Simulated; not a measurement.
Dispersion coefficients C6 (hartree bohr^6) between ground-configuration atoms and ions, from the Casimir-Polder integral (3/pi) of alpha_A(iw) alpha_B(iw). All-electron calculation, scalar-relativistic Kohn-Sham, exchange-only LDA, spin-polarised, spherical densities, finite nucleus; open shells are filled with parallel spins first (spin-orbit coupling, left out, can overturn this in heavy ions); Fermi nuclear charge, rms radius of each element as measured or else 0.836 A^(1/3) + 0.57 fm. Program: a radial shooting solver on a logarithmic mesh with Libxc functionals. Response by self-consistent Sternheimer equations with the Hartree and adiabatic exchange-only LDA kernel, the relativistic mass of each level held fixed and spin-orbit coupling left out. For heavy and open-shell atoms this level of theory can miss by tens of per cent.

\begin{tabular}{lrrrrrrrrr}
C6 & Co3+ & P & Br & Ta & W2+ & Os+ & Sg+ & Db2+ & W+ \\ \hline
Co3+ & 4.724 &  &  &  &  &  &  &  &  \\
P & 25.21 & 232.1 &  &  &  &  &  &  &  \\
Br & 25.67 & 211.4 & 197.2 &  &  &  &  &  &  \\
Ta & 50.24 & 495.7 & 440.7 & 1107 &  &  &  &  &  \\
W2+ & 19.04 & 137.1 & 130.9 & 283.7 & 89.86 &  &  &  &  \\
Os+ & 28.41 & 228.0 & 212.7 & 480.2 & 142.4 & 230.7 &  &  &  \\
Sg+ & 36.84 & 301.4 & 280.0 & 636.6 & 186.6 & 303.6 & 399.9 &  &  \\
Db2+ & 27.20 & 208.4 & 196.0 & 437.2 & 132.7 & 213.1 & 280.1 & 197.7 &  \\
W+ & 31.05 & 264.6 & 243.3 & 566.3 & 161.0 & 264.2 & 348.4 & 243.0 & 305.0 \\
\end{tabular}

Static polarisabilities (bohr^3): Co3+ ([Ar] 3d6) 1.945, P ([Ne] 3s2 3p3) 30.41, Br ([Ar] 3d10 4s2 4p5) 24.00, Ta ([Xe] 4f14 5d3 6s2) 86.74, W2+ ([Xe] 4f14 5d4) 14.69, Os+ ([Xe] 4f14 5d6 6s1) 27.39, Sg+ ([Rn] 5f14 6d3 7s2) 36.70, Db2+ ([Rn] 5f14 6d2 7s1) 24.25, W+ ([Xe] 4f14 5d4 6s1) 35.18. The combination rule 2 Ca Cb / ((alpha_b/alpha_a) Ca + (alpha_a/alpha_b) Cb) gives 280.1 for Br-Sg+, against 280.0 from the integral.

Timing: 9 timed runs behind this needed 0.38 to 2.9 s of wall time each (median 1.4 s), on one thread (processor not recorded).
